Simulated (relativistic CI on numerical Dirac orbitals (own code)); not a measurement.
**Line list: Electric-dipole lines, Mc61+**

These numbers are calculated, not measured: Dirac-Coulomb-Breit CI, separate exchange-only KLI orbitals for each configuration, a model potential for QED, unscaled Slater integrals (own radial code, finite nucleus).

Configuration list (outside the closed core [Ar] 3d10 4p6): 4s2 4d10 4f8, 4s2 4d9 4f9, 4s2 4d8 4f10, 4s2 4d10 4f7 5s, 4s2 4d10 4f6 5s2, 4s 4d10 4f9, 4s2 4d10 4f7 6s, 4d10 4f10, 4s2 4d10 4f7 7s, 4s 4d10 4f7 5s2. Levels of other configurations are missing.

```tsv
λ vac (Å)	Lower	Upper	A (s⁻¹)	gf	Branching (%)
22.071	4s2 4d10 4f8 3F_4 [2]	4s2 4d9 4f9 3D°_3 [377]	3.79e+12	1.94e+00	83.7
22.081	4s2 4d10 4f8 3H_6 [1]	4s2 4d9 4f9 3G°_5 [366]	1.48e+12	1.19e+00	89.3
22.124	4s2 4d10 4f8 3F_4 [2]	4s2 4d9 4f9 3F°_3 [372]	3.46e+12	1.78e+00	78.1
22.149	4s2 4d10 4f8 3H_6 [1]	4s2 4d9 4f9 3G°_5 [362]	7.21e+12	5.83e+00	95.8
22.329	4s2 4d10 4f8 3H_6 [1]	4s2 4d9 4f9 3H°_6 [342]	1.03e+12	9.98e-01	84.6
22.433	4s2 4d10 4f8 3H_6 [1]	4s2 4d9 4f9 3H°_6 [337]	4.84e+12	4.75e+00	98.9
22.444	4s2 4d10 4f8 3P_2 [3]	4s2 4d9 4f9 3F°_3 [372]	8.93e+11	4.72e-01	20.2
22.452	4s2 4d10 4f8 3P_2 [3]	4s2 4d9 4f9 3D°_1 [371]	3.13e+12	7.09e-01	61.4
22.478	4s2 4d10 4f8 3H_6 [1]	4s2 4d9 4f9 5H°_6 [335]	1.56e+12	1.54e+00	93.6
22.550	4s2 4d10 4f8 3F_4 [2]	4s2 4d9 4f9 3D°_3 [336]	1.16e+12	6.22e-01	27.4
22.726	4s2 4d10 4f8 3F_4 [2]	4s2 4d9 4f9 3F°_4 [327]	6.05e+12	4.22e+00	99.8
22.883	4s2 4d10 4f8 3P_2 [3]	4s2 4d9 4f9 3D°_3 [336]	3.05e+12	1.68e+00	71.7
22.927	4s2 4d10 4f8 3P_2 [3]	4s2 4d9 4f9 3D°_2 [332]	4.99e+12	1.97e+00	99.6
23.040	4s2 4d10 4f8 3F_4 [2]	4s2 4d9 4f9 3G°_5 [321]	3.45e+12	3.02e+00	97.9
23.407	4s2 4d10 4f8 3H_6 [1]	4s2 4d9 4f9 3I°_7 [315]	1.68e+12	2.07e+00	99.0
24.006	4s2 4d10 4f8 3M_10 [9]	4s2 4d9 4f9 3N°_11 [375]	9.83e+11	1.95e+00	97.2
24.027	4s2 4d10 4f8 3H_6 [1]	4s2 4d9 4f9 5H°_7 [308]	9.13e+11	1.18e+00	97.5
24.027	4s2 4d10 4f8 7F_6 [6]	4s2 4d9 4f9 5I°_7 [352]	5.34e+11	6.93e-01	86.6
24.044	4s2 4d10 4f8 5G_5 [5]	4s2 4d9 4f9 5G°_6 [350]	5.19e+11	5.85e-01	63.6
24.140	4s2 4d10 4f8 3K_8 [12]	4s2 4d9 4f9 3L°_9 [381]	6.72e+11	1.12e+00	74.0
```

Terms are leading LS components. Brackets give the number of a level in order of energy, since labels repeat. The list gives strong lines, with weight on those to low levels, without lines whose two gauges differ by over a factor of 2.5, among the lowest 400 of 9810 levels, so that lines to higher ones, which can be the strongest, are missing. Levels whose partners in the same complex of configurations lie outside the list can be far off, and so can their lines. Rates are taken at the computed energies, electric ones in the length gauge.

At this charge energies of transitions that change n are usually good to better than 1 %, and those within a shell (Δn = 0) to a few per cent.

LS names give the leading component of a level, which can be under half, so a name can repeat, a term be missing and a line seem to break the LS rules.

The run behind this took 23 s of wall time on one thread (processor not recorded).
